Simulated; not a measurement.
Results of a calculation; reference values are marked as such.
Effect of the nuclear size on neutral oganesson, [Rn] 5f14 6d10 7s2 7p6. Code: a radial shooting solver on a logarithmic mesh with Libxc functionals. Model: Dirac Kohn-Sham, PBE, spin-unpolarised, spherical densities, finite nucleus; Fermi nuclear charge, rms radius 6.14 fm. The rms radius is varied about that value; shifts are against it.

| rms radius (fm) | total energy shift (eV) | density at nucleus (e/bohr^3) | 1s1/2 shift (meV) | 2s1/2 shift (meV) | 6s1/2 shift (meV) | 6p1/2 shift (meV) | 7s1/2 shift (meV) | 7p1/2 shift (meV) | 7p3/2 shift (meV) |
|---|---|---|---|---|---|---|---|---|---|
| 5.0861 | -1630 | 7.464e+07 | -558000 | -129000 | -748 | -145 | -131 | -17.8 | 5.16 |
| 5.8407 | -455 | 6.434e+07 | -156000 | -35900 | -209 | -40.7 | -36.7 | -5.00 | 1.45 |
| 6.1352 | 0 | 6.103e+07 | 0.000 | 0.000 | 0.000 | 0.000 | 0.000 | 0.000 | 0.000 |
| 6.4604 | 501 | 5.773e+07 | 172000 | 39500 | 229 | 44.9 | 40.3 | 5.51 | -1.59 |
| 7.3991 | 1940 | 4.989e+07 | 665000 | 152000 | 885 | 174 | 155 | 21.4 | -6.19 |

Slopes of the eigenvalues against <r^2> in GHz/fm^2, as finite differences over the two radii next to the reference (eigenvalue slopes, not the field-shift constants of lines): 1s1/2 1.04e+07, 2s1/2 2390000, 6s1/2 13900, 6p1/2 2720, 7s1/2 2440, 7p1/2 333, 7p3/2 -96.4.

Time and hardware: 5 timed runs behind this took 0.27 to 0.29 s of wall time each (median 0.28 s), on one thread (processor not recorded).
